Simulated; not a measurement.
The same ligand exchange along the group B, Al, Ga, In.

Gas-phase electronic energies from the program, PBE0-D4/def2-TZVP geometries. CCSD(T)/CBS is the MP2 limit (def2-TZVPP, def2-QZVPP) plus CCSD(T) − MP2 in def2-TZVPP, frozen cores. This one scheme is used for every species. DFT in def2-TZVPP. def2 core potentials past Kr. For Ga, In outer-core shells are correlated without core-valence functions, which leaves a few kJ/mol of doubt a bond. Scalar relativity is left out up to krypton. Each species was taken in one conformer, which may not be the lowest.

```tsv
reaction	CCSD(T)/CBS(def2) (kJ/mol)
`FB(F)[SiH3]` + CH₃NH₂ → `CNB(F)F` + SiH₄	?
`[F][Al]([F])[SiH3]` + CH₃NH₂ → `C[NH][Al]([F])[F]` + SiH₄	-80
`[F][Ga]([F])[SiH3]` + CH₃NH₂ → `C[NH][Ga]([F])[F]` + SiH₄	-6
`[F][In]([F])[SiH3]` + CH₃NH₂ → `C[NH][In]([F])[F]` + SiH₄	48
```

Fill in the missing values. (Estimate.)

The program gave: `FB(F)[SiH3]` + CH₃NH₂ → `CNB(F)F` + SiH₄: -143.7 kJ/mol.

Largest T1 diagnostic: 0.016, for `[F][In]([F])[SiH3]`.

Wall-clock times of runs on species here: PBE0-D4/def2-TZVP vibrational analysis (10 runs), 9 s to 3.8 min each. They ran on 2 to 4 threads of various AMD EPYC and Arm Neoverse processors (where recorded). Some shared hosts; development build.
